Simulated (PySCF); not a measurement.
**A survey of 15N NMR shifts**

Isolated molecule, averaged over atoms made equivalent by symmetry, fast rotation or ring inversion, a single conformation, relativity neglected. NMR shieldings at PBE0/pcSseg-1/GIAO; structure optimised with GFN2-xTB; PySCF 2.14.

Shieldings were converted by a linear fit to measured shifts: 15N (scatter 6.3 ppm rms vs CH3NO2, solution or neat liquid). Occasional misses reach two or three times the rms, and more in compound classes unlike the fitted ones.

(1) Give the 15N shifts of `C=CN(C)[C@H]1C=N[SiH2]C1`, `N[Si@@H]1CC[C@@H]1F`.

(2) Match the shifts -6.3, -276.2, -368.9 ppm to `N[SiH](N)Cc1cccs1`, `CCN(C)C(C)=O`, `C=N[C@@H]1CC[Si]1(P)P`.

Results:

(1) 
```tsv
compound	environment	δ (ppm)
[CH2:1]=[CH:2][N:3]([CH3:4])[C@H:5]1[CH:6]=[N:7][SiH2:8][CH2:9]1	N7: imine nitrogen	-30.7
[CH2:1]=[CH:2][N:3]([CH3:4])[C@H:5]1[CH:6]=[N:7][SiH2:8][CH2:9]1	N3: enamine nitrogen	-309.8
N[Si@@H]1CC[C@@H]1F	nitrogen bonded to Si, 2 H	-378.4
```

(2) -6.3: C=N[C@@H]1CC[Si]1(P)P (imine nitrogen); -276.2: CCN(C)C(C)=O (amide-type nitrogen); -368.9: N[SiH](N)Cc1cccs1 (nitrogen bonded to Si, 2 H).

Time and hardware: 5 timed runs behind this (PBE0/pcSseg-1 NMR shielding; inputs of 14 to 21 atoms) took 24 to 82 s of wall time each (median 61 s), on one thread of various Arm Neoverse processors (where recorded). Some hosts were shared with other jobs.
